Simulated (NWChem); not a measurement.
```
      SMILES  formula  geometry optimised at
-  ---------  -------  ---------------------
A  [BeH][S]C   CH4BeS          PBE0/def2-SVP
B  [TiH3][I]    TiH3I          PBE0/def2-SVP
C  [CdH][S]C   CH4CdS          PBE0/def2-SVP
D  [I][HfH3]    HfH3I          PBE0/def2-SVP
```

Q: Rank by vertical ionisation energy (ΔSCF), lowest first, as NWChem gives it at PBE0/def2-SVP; def2 core potentials past Kr. Flexible species stand in one conformer each, which need not be the lowest.

A: C (8.58 eV), A (9.53 eV), D (10.27 eV), B (10.52 eV)
